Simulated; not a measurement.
CH₃FMoO₃, SMILES `C[O][Mo](=[O])(=[O])[F]`. Total charge 0; spin multiplicity 1. Mo takes the def2 core potential.

| atom | x (Å) | y (Å) | z (Å) |
| --- | --- | --- | --- |
| C1 | -0.9624 | 0.0422 | 1.2308 |
| O2 | -0.3958 | -0.5356 | 0.0758 |
| Mo3 | 0.8641 | -0.0995 | -1.1873 |
| O4 | 1.3961 | 1.4592 | -0.8943 |
| O5 | 0.1609 | -0.1291 | -2.7057 |
| F6 | 2.2799 | -1.2856 | -1.1124 |
| H7 | -2.0240 | 0.2247 | 1.0515 |
| H8 | -0.4658 | 0.9833 | 1.4812 |
| H9 | -0.8530 | -0.6596 | 2.0603 |

What are the harmonic wavenumbers in cm⁻¹ at PBE0-D4/def2-TZVP (finite differences of forces, unscaled)? (An estimate is asked.)

Computed: 48, 84, 110, 211, 244, 274, 299, 364, 630, 708, 1045, 1068, 1145, 1169, 1185, 1472, 1482, 1489, 3040, 3125, 3131.

Is this a minimum?

Yes, all 21 modes are real.

Give the ideal-gas thermochemistry at 298.15 K and 1 bar (rigid rotor, harmonic oscillator; point group C1, symmetry number 1).

Zero-point energy 133.5 kJ/mol; H(298) − E = 156.5 kJ/mol; entropy 376.6 J/(mol·K), of which translation 173.5, rotation 115.7, vibration 87.3; G(298) − E = 44.2 kJ/mol. Modes under 100 cm⁻¹ are hindered rotations or soft bends, so the harmonic entropy is rough.

And at 400, 500, 600, 800 and 1000 K?


```csv
T (K),H − E (kJ/mol),S (J/mol/K),G − E (kJ/mol)
400,168.2,410.3,4.1
500,181.1,439.1,-38.4
600,195.2,464.7,-83.6
800,225.9,508.8,-181.1
1000,259.2,545.8,-286.7
```

Wall times of runs on this molecule (9 atoms): PBE0-D4/def2-TZVP relaxation, 48 s; PBE0-D4/def2-TZVP vibrational analysis, 2.7 min. They ran on 4 threads of Arm Neoverse V1. The hosts were shared, so the times are rough. The program was a development build.
